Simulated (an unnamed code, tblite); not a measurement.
Breaking a bond: C10H10Cr, triplet. The C2–H21 bond (C2 also carries C, C, Cr; H21 carries nothing else) is varied alone, starting from the PBE0/def2-SVP optimised geometry. Each curve is given relative to its own lowest point near equilibrium.

| R / Å | A | B | C | D |
|---|---|---|---|---|
| 0.89 | 24.9 | 25.9 | 24.5 | 21.1 |
| 0.95 | 10.7 | 11.5 | 10.5 | 8.5 |
| 1.03 | 1.6 | 2.0 | 1.6 | 1.0 |
| 1.06 | 0.4 | 0.6 | 0.4 | 0.1 |
| 1.09 | 0.0 | 0.0 | 0.0 | 0.0 |
| 1.13 | 0.6 | 0.4 | 0.6 | 0.8 |
| 1.17 | 2.3 | 1.8 | 2.3 | 2.5 |
| 1.25 | 8.1 | 6.9 | 7.9 | 7.8 |
| 1.32 | 14.8 | 13.1 | 14.5 | 13.6 |
| 1.45 | 29.6 | 26.7 | 28.8 | 25.8 |
| 1.57 | 44.1 | 40.0 | 42.9 | 37.8 |
| 1.80 | 70.8 | 64.1 | 68.5 | 59.8 |
| 2.02 | 91.7 | 81.8 | 88.5 | 77.6 |
| 2.27 | 101.1 | 93.5 | 98.9 | 92.8 |
| 2.65 | 104.8 | 101.2 | 104.0 | 108.1 |
| 3.20 | 106.7 | 104.5 | 107.0 | 118.5 |

Energies in kcal/mol.

Task: Match the curves with the methods GFN2-xTB, 300 K electronic temperature run with tblite 0.5.0; unrestricted B3LYP/def2-SVP (unnamed code); unrestricted PBE/def2-SVP (unnamed code); unrestricted PBE0/def2-SVP run with the unnamed code.

Result: A is UKS-PBE0; B is UKS-PBE; C is UKS-B3LYP; D is GFN2-xTB.

The unrestricted determinant behind UKS-B3LYP, UKS-PBE0 is spin-contaminated at 2.02 to 3.20 Å (<S²> up to 3.1, against 2.00 for a pure triplet). The unrestricted solution behind UKS-PBE0 changes between 2.02 and 2.27 Å, which can leave a kink. The unrestricted determinant behind UKS-PBE is spin-contaminated at 2.02 to 3.20 Å (<S²> up to 3.0, against 2.00 for a pure triplet).
